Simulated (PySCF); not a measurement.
NMR parameters of (FGe)4S6 adamantane

(FGe)4S6 adamantane, F4Ge4S6.

Geometry (Å), atoms numbered from 1 in this order:
```xyz
14

Ge    1.424    1.449    0.321
F     2.618    2.662    0.585
S     1.707    0.037    2.005
Ge    0.128   -1.427    1.493
F     0.234   -2.614    2.737
S    -1.935   -0.640    1.657
Ge   -1.874    0.857    0.028
F    -3.439    1.580    0.053
S    -0.497    2.551    0.396
S    -1.715   -0.034   -1.992
Ge    0.319   -0.895   -1.830
F     0.586   -1.637   -3.362
S     1.925    0.623   -1.673
S     0.502   -2.556   -0.374
```

GIAO calculations in PySCF on the PBE0-D3(BJ)/def2-SVP structure: isolated species, non-relativistic, equivalent atoms averaged; basis pcSseg-1 (pcSseg-2 on Ge).

Task: Give the isotropic shieldings (ppm) with PBE0.

Result: 
| atoms | environment | PBE0 |
| --- | --- | --- |
| Ge1/Ge4/Ge7/Ge11 | germanium bonded to F, 3 S | 1188 |
| S3/S6/S9/S10/S13/S14 | sulfur bonded to 2 Ge | 445 |
| F2/F5/F8/F12 | fluorine bonded to Ge | 308.7 |
| HOMO–LUMO gap (eV) | – | 5.29 |

Task: And the chemical shifts, against references computed in the same way?

Result: 
```csv
atoms,"nucleus, reference",PBE0
S3/S6/S9/S10/S13/S14,"³³S, CS2",51
F2/F5/F8/F12,"¹⁹F, CFCl3",-131.5
```

Relativistic effects, spin–orbit coupling among them, are left out; they matter for Ge and for the light atoms bonded to it. Unscaled 19F shifts against computed CFCl3 carry errors that often reach 10 to 50 ppm.

Run time: a run of the PBE0/pcSseg-1 Ge:pcSseg-2 NMR shielding calculation behind this (14 atoms in its input) took 3.1 min (wall time) on 2 threads of Intel Xeon 6975P-C, with a peak memory of 4.6 GiB. The host was shared with other jobs, which can slow a run.
